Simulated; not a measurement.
## What each rung costs, and what it gives

Saddle point of CH6F2Si2, closed shell (CH₆F₂Si₂ ([CH3][Si]([F])([F])[SiH3]) → CH₄F₂Si₂ ([F][Si]1([F])[CH2][SiH2]1) + H₂; bonds formed: Si2–C3, H4–H7; bonds broken: Si2–H7, C3–H4), PBE0-D4/def2-TZVP structure:

Si1  (-0.016, -1.126, -0.769)
Si2  (1.016, 0.820, -0.137)
C3  (-0.871, -0.750, 0.722)
H4  (-0.622, 1.266, 0.376)
F5  (-0.873, -0.858, -2.087)
F6  (0.864, -2.409, -1.110)
H7  (-0.337, 2.029, 0.148)
H8  (1.569, 0.825, 1.236)
H9  (1.586, 2.016, -0.840)
H10  (-1.955, -0.845, 0.802)
H11  (-0.360, -0.967, 1.659)
(Å)

Barriers are electronic and count from the start structure reached by relaxing down the imaginary mode.

Program: an electronic-structure code. Basis: as named in each row. Cores are frozen in the correlated methods. B3LYP uses VWN-RPA correlation. Extrapolation: Hartree–Fock as exp(−7.88 √X), correlation as X^−2.97.

Times are rough, for one single point on 8 threads of a shared host (AMD EPYC 9R45).

The estimate by CCSD(T) at an estimated basis limit (MP2 extrapolated from triple and quadruple zeta, plus CCSD(T) − MP2 in triple zeta) is 4.375 eV.

```json
{"method": "HF", "basis": "STO-3G", "time (s)": "under 1", "barrier (eV)": "9.274", "method less estimate": "4.900"}
{"method": "PBE-D4", "basis": "STO-3G", "time (s)": "under 1", "barrier (eV)": "7.209", "method less estimate": "2.835"}
{"method": "SPW92", "basis": "def2-SVP", "time (s)": "under 1", "barrier (eV)": "3.987", "method less estimate": "-0.387"}
{"method": "B3LYP-D4", "basis": "6-31G", "time (s)": "under 1", "barrier (eV)": "5.194", "method less estimate": "0.819"}
{"method": "PBE-D4", "basis": "def2-SVP", "time (s)": "under 1", "barrier (eV)": "4.109", "method less estimate": "-0.266"}
{"method": "PBE0-D4", "basis": "def2-SVP", "time (s)": "under 1", "barrier (eV)": "4.384", "method less estimate": "0.010"}
{"method": "SPW92", "basis": "def2-TZVPP", "time (s)": "under 1", "barrier (eV)": "3.839", "method less estimate": "-0.536"}
{"method": "BLYP-D4", "basis": "def2-TZVPP", "time (s)": "under 1", "barrier (eV)": "4.096", "method less estimate": "-0.279"}
{"method": "PBE-D4", "basis": "def2-TZVPP", "time (s)": "under 1", "barrier (eV)": "3.965", "method less estimate": "-0.410"}
{"method": "B3LYP-D4", "basis": "def2-TZVPP", "time (s)": "under 1", "barrier (eV)": "4.311", "method less estimate": "-0.064"}
{"method": "BHLYP-D4", "basis": "def2-TZVPP", "time (s)": "under 1", "barrier (eV)": "4.613", "method less estimate": "0.238"}
{"method": "PBE0-D4", "basis": "def2-TZVPP", "time (s)": "under 1", "barrier (eV)": "4.231", "method less estimate": "-0.144"}
{"method": "CAM-B3LYP-D4", "basis": "def2-TZVPP", "time (s)": "under 1", "barrier (eV)": "4.481", "method less estimate": "0.107"}
{"method": "r2SCAN-D4", "basis": "def2-TZVPP", "time (s)": "under 1", "barrier (eV)": "4.194", "method less estimate": "-0.180"}
{"method": "wB97M-V", "basis": "def2-SVP", "time (s)": "1", "barrier (eV)": "4.472", "method less estimate": "0.098"}
{"method": "r2SCAN0-D4", "basis": "def2-TZVPP", "time (s)": "1", "barrier (eV)": "4.356", "method less estimate": "-0.018"}
{"method": "CCSD(T)", "basis": "def2-SVP", "time (s)": "1", "barrier (eV)": "4.724", "method less estimate": "0.349"}
{"method": "B2PLYP", "basis": "def2-TZVPP", "time (s)": "1", "barrier (eV)": "4.389", "method less estimate": "0.014"}
{"method": "PBE-QIDH", "basis": "def2-TZVPP", "time (s)": "1", "barrier (eV)": "4.410", "method less estimate": "0.036"}
{"method": "RPA on PBE", "basis": "def2-TZVPP", "time (s)": "1", "barrier (eV)": "4.371", "method less estimate": "-0.004"}
{"method": "wB97X-V", "basis": "def2-TZVPP", "time (s)": "2", "barrier (eV)": "4.493", "method less estimate": "0.118"}
{"method": "B97M-V", "basis": "def2-TZVPP", "time (s)": "2", "barrier (eV)": "4.240", "method less estimate": "-0.134"}
{"method": "wB97M-V", "basis": "def2-TZVPP", "time (s)": "2", "barrier (eV)": "4.326", "method less estimate": "-0.049"}
{"method": "MP2", "basis": "def2-QZVPP", "time (s)": "4", "barrier (eV)": "4.336", "method less estimate": "-0.039"}
{"method": "CCSD(T)", "basis": "def2-TZVPP", "time (s)": "27", "barrier (eV)": "4.422", "method less estimate": "0.047"}
```

All methods are single points on the PBE0-D4 structures.

No T1 diagnostic of these runs exceeds 0.015.

Labels in which every atom is bracketed show which atoms are joined, not bond orders.
